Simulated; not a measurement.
Reactions of C₂H₈BClSi (`BC[SiH](C)Cl`).

Program: an electronic-structure code. Geometries: PBE0-D4/def2-TZVP. ΔE: electronic, gas phase. CCSD(T)/CBS is the MP2 limit (def2-TZVPP, def2-QZVPP) plus CCSD(T) − MP2 in def2-TZVPP, frozen cores. This one scheme is used for every species. Functionals use def2-TZVPP. For Ge outer-core shells are correlated without core-valence functions, which leaves a few kJ/mol of doubt a bond. Scalar relativity is left out up to krypton. Each species was taken in one conformer, which may not be the lowest. Close contacts that the SMILES don't draw, and that count in the energies: Cl···B 2.25 Å in `B[SiH2][SiH](C)Cl`; O···B 1.68 Å in `BCO`; Cl···B 2.32 Å in `CB([SiH3])CCl`.

```tsv
reaction	PBE0-D4 (eV)	HF/CBS(def2) (eV)
`BC[SiH](C)Cl` → `CC([SiH3])BCl`	0.61	0.73
`BC[SiH](C)Cl` + `B[SiH2][SiH2]O` → `B[SiH2][SiH](C)Cl` + `BC[SiH2]O`	-0.04	0.44
`BC[SiH](C)Cl` + `F[SiH](Cl)S[SiH2]Cl` → `C[Si@@H](Cl)S[Si@@H](F)Cl` + `BC[SiH2]Cl`	-0.07	-0.06
`BC[SiH](C)Cl` + H₂O → `BCO` + `C[SiH2]Cl`	1.24	1.33
`BC[SiH](C)Cl` → `BCCl` + `C[SiH]`	4.54	4.20
`BC[SiH](C)Cl` + `S[SiH2]Cl` → `C[SiH](Cl)S[SiH2]Cl` + `BC`	-0.55	-0.48
`BC[SiH](C)Cl` + `[BH2][GeH2][OH]` → `[BH2][GeH2][O]C` + `BC[SiH2]Cl`	1.10	0.93
`BC[SiH](C)Cl` → `CB([SiH3])CCl`	1.91	2.24
```

Question: Give the CCSD(T)/CBS values in the same order. (An estimate is asked.)

Answer: Computed: 0.64, 0.05, -0.06, 1.32, 4.46, -0.53, 1.11, 2.02 eV.

Largest T1 diagnostic: 0.014, for `B[SiH2][SiH2]O`.

Wall-clock times of runs on species here (3 to 13 atoms): PBE0-D4/def2-TZVPP single point (19 runs), 0.2 to 7 s each on 2 to 4 threads, plus one NVIDIA H100 GPU for 3 of the runs; PBE0-D4/def2-TZVP vibrational analysis (11 runs), 0.8 s to 3.8 min each on 2 threads. They ran on various AMD EPYC, Arm Neoverse and Intel Xeon processors (where recorded). Some hosts and some GPUs were shared, so the times are rough. The program was a development build.
